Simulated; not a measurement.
Reactions of BFH3In (`[BH2][InH][F]`).

Gas-phase electronic energies from the program, PBE0-D4/def2-TZVP geometries. CCSD(T)/CBS is the MP2 limit (def2-TZVPP, def2-QZVPP) plus CCSD(T) − MP2 in def2-TZVPP, frozen cores. This one scheme is used for every species, atoms too. Functionals use def2-TZVPP. Open shells (•) are unrestricted, without spin–orbit coupling. Spin–orbit coupling would lower the free atoms: a little for B, F; strongly for In. def2 core potentials past Kr. For Ge, I, In, Se outer-core shells are correlated without core-valence functions, so the limit isn't a true one: a few kJ/mol of doubt a bond, and 10 to 20 or more in all where bonds break to atoms. Scalar relativity is left out up to krypton. Each species was taken in one conformer, which may not be the lowest. Close contacts that the SMILES don't draw, and that count in the energies: Cl···B 2.33 Å in `B[Si](O)([SiH3])Cl`.

```
                                                                       reaction  CCSD(T)/CBS(def2) (eV)
       `[BH2][InH][F]` + `[CH3][GeH2][SeH]` → `B[CH2][GeH2][SeH]` + `[F][InH2]`                   -0.27
                                         `[BH2][InH][F]` → B• + F• + 3 H• + In•                       ?
                                     `[BH2][InH][F]` + HI → `[F][InH][I]` + BH₃                       ?
`[BH2][InH][F]` + `O[Si]([SiH3])(Cl)Cl` → `B[Si](O)([SiH3])Cl` + `[F][InH][Cl]`                    0.20
                                 `[BH2][InH][F]` + H₂Se → `[F][InH][SeH]` + BH₃                   -1.21
                                   `[BH2][InH][F]` + H₂S → `[F][InH][SH]` + BH₃                   -0.99
        `[BH2][InH][F]` + `[OH][Zn][SiH3]` → `[OH][InH][F]` + `[BH2][Zn][SiH3]`                    0.51
                                       `[BH2][InH][F]` → `[BH2]`• + `[F][InH]`•                    3.10
  `[BH2][InH][F]` + `FC[SiH]([SiH3])Cl` → `B[SiH]([SiH3])Cl` + `F[CH2][InH][F]`                       ?
```

Question: Fill in the missing values. (Estimate.)

Answer: Computed: `[BH2][InH][F]` → B• + F• + 3 H• + In•: +16.89 eV; `[BH2][InH][F]` + HI → `[F][InH][I]` + BH₃: -1.55 eV; `[BH2][InH][F]` + `FC[SiH]([SiH3])Cl` → `B[SiH]([SiH3])Cl` + `F[CH2][InH][F]`: +0.27 eV.

Largest T1 diagnostic: 0.021, for `[F][InH]`•.

Wall-clock times of runs on species here (2 to 11 atoms): PBE0-D4/def2-TZVPP single point (22 runs), 0.25 to 4.7 s each on 2 to 4 threads; CCSD(T)/def2-TZVPP single point (20 runs), 0.3 s to 7.1 min each on 2 to 4 threads, plus one NVIDIA H100 GPU for 3 of the runs; MP2/def2-QZVPP single point (10 runs), 3.3 to 35 s each on 2 to 4 threads; PBE0-D4/def2-TZVP vibrational analysis (19 runs), 1.7 s to 3.4 min each on 2 to 4 threads. They ran on various AMD EPYC, Arm Neoverse and Intel Xeon processors (where recorded). Some hosts and some GPUs were shared, and the program was a development build.
